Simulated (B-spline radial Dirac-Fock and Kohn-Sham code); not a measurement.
## K-line shifts caused by a second vacancy in At⁵¹⁺

System: astatine as At⁵¹⁺ in the configuration 1s2 2s2 2p6 3s2 3p6 3d10 4s2 4p4.

Calculated with an atomic code on a B-spline grid, using Dirac-Fock energy differences between relaxed states, corrected for Breit and QED terms. Each two-hole energy is an average over J within one jj subconfiguration, not an observable level; in light atoms, where LS coupling holds, the j-resolved values are not observed lines, and for a K spectator the Kα1 hypersatellite is nearly forbidden. Electron correlation is not included.

Lines without a spectator: Kα2 (K-L2) 78962.8 eV, Kβ3 (K-M2) 91866.4 eV. Shifts in eV with one spectator hole (a dash: not computed, or left out as unreliable):

```
spectator hole      Kα2      Kβ3
        K (1s)  +1223.1  +1598.3
    L2 (2p1/2)   +167.1        –
    M2 (3p1/2)        –    +78.6
    M4 (3d3/2)    +6.91        –
    M5 (3d5/2)    +0.48        –
```
